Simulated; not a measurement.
Consider the substitution at a C–C bond: `CCO` + `CCBS` → `CCBSC` + CH₃OH.

Gas-phase electronic energies from the program, PBE0-D4/def2-TZVP geometries. CCSD(T)/CBS adds triple-zeta CCSD(T) − MP2 to the extrapolated MP2 energy (def2 sets, frozen cores). This one scheme is used for every species. Functionals use def2-TZVPP. B3LYP here is the variant with VWN-RPA as its local correlation; programs differ in this. Each species was taken in one conformer, which may not be the lowest.

`CCO`:

Z-matrix (Å, degrees):
```
C
C 1 1.513
H 1 1.092 2 110.6
H 1 1.093 2 110.8 3 120.4
H 1 1.095 2 111.1 3 -120.1
O 2 1.413 1 112.9 3 56.8
H 2 1.099 1 110.2 3 -178.8
H 2 1.093 1 110.3 3 -60.9
H 6 0.961 2 108.2 1 58.8
```

`CCBS`:

```xyz
11

C    -0.637    1.323   -0.270
C     0.362    0.168   -0.338
B    -0.197   -1.191    0.190
S     0.701   -2.360    1.184
H    -0.899    1.559    0.764
H    -1.564    1.073   -0.792
H    -0.233    2.231   -0.723
H     0.616   -0.017   -1.394
H     1.304    0.445    0.146
H    -1.308   -1.552   -0.079
H     1.855   -1.680    1.312
```

`CCBSC`:

```xyz
14

C    -1.317   -0.072    1.811
C    -0.313    0.087    0.675
B    -0.606   -0.765   -0.605
S     0.376   -0.752   -2.076
C     1.714    0.419   -1.749
H    -1.057    0.543    2.676
H    -1.371   -1.110    2.146
H    -2.322    0.215    1.490
H    -0.236    1.144    0.383
H     0.699   -0.161    1.028
H    -1.541   -1.510   -0.686
H     2.346    0.451   -2.636
H     2.312    0.095   -0.898
H     1.318    1.416   -1.559
```

CH₃OH:

Z-matrix (Å, degrees):
```
C
O 1 1.409
H 1 1.097 2 112.4
H 1 1.090 2 107.0 3 -118.5
H 1 1.097 2 112.4 3 123.0
H 2 0.959 1 108.5 3 -61.6
```

(1) Is it downhill or uphill in electronic energy at CCSD(T)/CBS, and by how much? (Estimate.)

(2) What do these levels give: B3LYP-D4, ωB97X-V, ωB97M-V, PBE, r2SCAN, B3LYP, MP2/def2-TZVPP, CCSD/def2-TZVPP, CCSD(T)/def2-TZVPP, HF/def2-QZVPP, MP2/def2-QZVPP, SCS-MP2/def2-QZVPP? (Estimate.)

Largest T1 diagnostic among the species: 0.012.

Results:

(1) The calculation gave: Uphill: ΔE = +19.8 kJ/mol.

(2) The calculation gave: B3LYP-D4 18.0, ωB97X-V 20.6, ωB97M-V 20.5, PBE 19.5, r2SCAN 20.3, B3LYP 22.1, MP2/def2-TZVPP 20.2, CCSD/def2-TZVPP 24.3, CCSD(T)/def2-TZVPP 22.6, HF/def2-QZVPP 26.7, MP2/def2-QZVPP 18.4, SCS-MP2/def2-QZVPP 19.4 kJ/mol.

The D4 term adds −4.1 kJ/mol with B3LYP and −2.3 kJ/mol with PBE0; it sums over pairs of atoms, weighted by their polarisabilities, and B3LYP, whose exchange is more repulsive, gets the larger term. In def2-TZVPP, CCSD(T) changes the Hartree–Fock value by −4.5 kJ/mol (the triples alone add −1.7 kJ/mol) and MP2 changes it by −6.9 kJ/mol.

Wall times of runs on species here (6 to 14 atoms): PBE0-D4/def2-TZVPP single point (4 runs), 1.2 to 4.3 s each on 2 to 4 threads; B97M-V/def2-TZVPP single point (3 runs), 4.3 to 11 s each on 2 threads; wB97M-V/def2-TZVPP single point (4 runs), 5 to 15 s each on 2 to 4 threads; CCSD(T)/def2-TZVPP single point (4 runs), 2.9 s to 4.7 min each on 2 to 4 threads, plus one NVIDIA H100 GPU for one of the runs; MP2/def2-QZVPP single point (2 runs), 15 to 35 s each on 2 to 4 threads; PBE0-D4/def2-TZVP vibrational analysis (3 runs), 29 s to 4.3 min each on 2 threads. The processor was Arm Neoverse V1 (where recorded). Some hosts and some GPUs were shared with other jobs. The program was a development build.
